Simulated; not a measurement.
An input meant for Al₁₇As₁₇H₄₀ (charge 0, singlet; with a point charge).

```yaml
crystal:
  periodic: [false, false, false]
  atoms:
    - {symbol: As, position_ang: [-1.459853, -5.212675, -0.568564]}
    - {symbol: Al, position_ang: [-3.318283, -4.193523, 0.831782]}
    - {symbol: Al, position_ang: [-3.668139, -2.127745, -2.896173]}
    - {symbol: As, position_ang: [-3.542893, -2.039045, -0.381077]}
    - {symbol: Al, position_ang: [-5.393511, -0.833511, 0.754627]}
    - {symbol: As, position_ang: [-5.257962, 1.348866, -0.549855]}
    - {symbol: Al, position_ang: [0.752355, -4.285861, 0.065203]}
    - {symbol: As, position_ang: [0.595020, -4.268409, 2.599874]}
    - {symbol: Al, position_ang: [0.523028, -2.058478, -2.980600]}
    - {symbol: As, position_ang: [-1.563941, -0.886585, -3.588227]}
    - {symbol: As, position_ang: [0.523543, -1.908957, -0.480714]}
    - {symbol: Al, position_ang: [-1.556771, -0.874861, 0.348634]}
    - {symbol: Al, position_ang: [0.396913, -2.100849, 3.844942]}
    - {symbol: As, position_ang: [-1.463359, -0.804312, 2.849958]}
    - {symbol: Al, position_ang: [-1.530371, 1.507535, -2.983875]}
    - {symbol: As, position_ang: [-1.401952, 1.439171, -0.483556]}
    - {symbol: Al, position_ang: [-3.352417, 2.806697, 0.082616]}
    - {symbol: Al, position_ang: [-1.574753, 1.461907, 3.847954]}
    - {symbol: As, position_ang: [-3.406688, 2.653714, 2.617473]}
    - {symbol: Al, position_ang: [4.614893, -2.219613, -3.035099]}
    - {symbol: As, position_ang: [2.590568, -0.838857, -3.599191]}
    - {symbol: As, position_ang: [4.477511, -1.906848, -0.482964]}
    - {symbol: Al, position_ang: [2.472026, -0.756644, 0.413955]}
    - {symbol: As, position_ang: [2.339411, -0.827438, 2.911267]}
    - {symbol: Al, position_ang: [2.685088, 1.549200, -2.928005]}
    - {symbol: As, position_ang: [0.572521, 2.665061, -3.606872]}
    - {symbol: As, position_ang: [2.637512, 1.526837, -0.418862]}
    - {symbol: Al, position_ang: [0.581265, 2.547360, 0.394601]}
    - {symbol: Al, position_ang: [2.468994, 1.425424, 3.969770]}
    - {symbol: As, position_ang: [0.490804, 2.492557, 2.893187]}
    - {symbol: Al, position_ang: [0.465903, 5.119637, -3.069917]}
    - {symbol: As, position_ang: [0.562486, 4.855107, -0.509886]}
    - {symbol: Al, position_ang: [4.659652, 2.773826, 0.330362]}
    - {symbol: As, position_ang: [4.473021, 2.418792, 2.862618]}
    - {symbol: H, position_ang: [-1.366610, -6.734681, -0.575304]}
    - {symbol: H, position_ang: [-1.629520, -4.977846, -2.061888]}
    - {symbol: H, position_ang: [-4.615128, -5.130928, 0.814446]}
    - {symbol: H, position_ang: [-2.500671, -3.954353, 2.212191]}
    - {symbol: H, position_ang: [-3.479419, -3.655603, -3.363201]}
    - {symbol: H, position_ang: [-4.920204, -1.233638, -3.365477]}
    - {symbol: H, position_ang: [-6.837323, -1.487507, 0.536355]}
    - {symbol: H, position_ang: [-4.921551, -0.327408, 2.218040]}
    - {symbol: H, position_ang: [-5.140454, 1.128801, -2.051364]}
    - {symbol: H, position_ang: [-6.526503, 2.196170, -0.541609]}
    - {symbol: H, position_ang: [2.113979, -5.007381, -0.355404]}
    - {symbol: H, position_ang: [-0.361347, -5.299198, 3.181438]}
    - {symbol: H, position_ang: [1.894174, -4.870733, 3.138594]}
    - {symbol: H, position_ang: [0.557471, -3.610019, -3.393605]}
    - {symbol: H, position_ang: [-1.578284, -0.897152, -5.117114]}
    - {symbol: H, position_ang: [0.418924, -2.272155, 5.431243]}
    - {symbol: H, position_ang: [-2.732349, -1.491176, 3.333916]}
    - {symbol: H, position_ang: [-2.850417, 2.317797, -3.406247]}
    - {symbol: H, position_ang: [-3.321167, 4.350503, -0.330207]}
    - {symbol: H, position_ang: [-1.701301, 1.568191, 5.435587]}
    - {symbol: H, position_ang: [-4.747041, 2.182491, 3.161063]}
    - {symbol: H, position_ang: [-3.430565, 4.066979, 3.194346]}
    - {symbol: H, position_ang: [4.299369, -3.777555, -3.237389]}
    - {symbol: H, position_ang: [5.976954, -1.507102, -3.483076]}
    - {symbol: H, position_ang: [2.600651, -0.798562, -5.126890]}
    - {symbol: H, position_ang: [4.661768, -3.219691, 0.268258]}
    - {symbol: H, position_ang: [5.677452, -1.156697, 0.083928]}
    - {symbol: H, position_ang: [3.595690, -1.550709, 3.391839]}
    - {symbol: H, position_ang: [4.001824, 2.312453, -3.423212]}
    - {symbol: H, position_ang: [0.613786, 2.640282, -5.134544]}
    - {symbol: H, position_ang: [2.473682, 1.450066, 5.565831]}
    - {symbol: H, position_ang: [0.504148, 3.940441, 3.376850]}
    - {symbol: H, position_ang: [-1.001620, 5.699512, -3.348059]}
    - {symbol: H, position_ang: [1.825210, 5.870501, -3.461749]}
    - {symbol: H, position_ang: [-0.555344, 5.620314, 0.189269]}
    - {symbol: H, position_ang: [1.751574, 5.574141, 0.114429]}
    - {symbol: H, position_ang: [5.992868, 1.995324, -0.098484]}
    - {symbol: H, position_ang: [4.417041, 4.350754, 0.149485]}
    - {symbol: H, position_ang: [5.628655, 1.565461, 3.378383]}
    - {symbol: H, position_ang: [4.819950, 3.682466, 3.643932]}
basis:
  gaussian: {orbitals: STO-3G, fitting: {mean_field: def2-universal-jkfit}, point_charges: [{charge: 0.50, position_ang: [8.515, -0.457, -0.879]}]}
total_charge: -1
magnetization: {spin_polarized: true, initial_magnetization: 2}
hamiltonian: {xc: {name: PBE-QIDH}}
output: {forces: true}
```

```sh
$ dft run in.yaml --threads 11 --pin off --events-out ev --progress --plain --max-ram 174080MiB --backend cuda --devices 0, --max-vram 75GiB
```

It prints (some lines left out):

```
Error: a molecule whose nuclei and cores have a total charge of 822 cannot have a net charge of -1 together with 2 unpaired electrons
```

What is wrong with this run?

The number of unpaired electrons doesn't fit the electron count. The program refused the input.

Run time: the calculation behind this (74 atoms in its input) lasted 0.05 s of wall time on one NVIDIA H100 GPU, with 11 threads of AMD EPYC 7R13. The host was shared, and the program was a development build.
